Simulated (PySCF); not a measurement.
## A survey of 17O NMR shifts

[PySCF 2.14.0 with density-fitted response routines: GFN2-xTB structure; σ from GIAO-PBE0/pcSseg-1; one averaged value for each set of equivalent atoms; non-relativistic Hamiltonian; a single conformation; no solvent]

Shieldings were converted by a linear fit to measured shifts: 17O: δ = 266.70 − 0.911σ (rms 10.7 ppm, 155 shifts, 12.2 ppm with the 3 outliers that the fit left out vs liquid water, solution or neat liquid). A few per cent of atoms miss by over 2 rms, more outside the fitted compound classes.

(1) Give the 17O shifts of `OC1CCCCC1`, `C[C@H](O)/C=C/OC=O`, `C1CCCOCC1`.

(2) Match the shifts 77.2, 30.9, -0.3 ppm to `C[P@@H](=O)c1ccc(F)cc1`, `F[SiH2]O[SiH]([SiH3])[SiH3]`, `C#CC[P@@]1(=O)CCC=C1F`.

Results:

(1) 
| compound | environment | δ (ppm) |
| --- | --- | --- |
| OC1CCCCC1 | alcohol oxygen | 31.6 |
| [CH3:1][C@H:2]([OH:3])/[CH:4]=[CH:5]/[O:6][CH:7]=[O:8] | O8: ester carbonyl oxygen | 363.7 |
| [CH3:1][C@H:2]([OH:3])/[CH:4]=[CH:5]/[O:6][CH:7]=[O:8] | O6: ester alkoxy oxygen | 192.5 |
| [CH3:1][C@H:2]([OH:3])/[CH:4]=[CH:5]/[O:6][CH:7]=[O:8] | O3: alcohol oxygen | 27.3 |
| C1CCCOCC1 | ether oxygen | -0.7 |

(2) 77.2: C#CC[P@@]1(=O)CCC=C1F (P=O oxygen); 30.9: C[P@@H](=O)c1ccc(F)cc1 (P=O oxygen); -0.3: F[SiH2]O[SiH]([SiH3])[SiH3] (oxygen bonded to 2 Si).

Run times: 6 timed runs behind this (PBE0/pcSseg-1 NMR shielding; inputs of 15 to 19 atoms) took 22 s to 2 min of wall time each (median 39 s), on one thread of Arm Neoverse N1 (where recorded). Some hosts were shared with other jobs, which can slow a run.
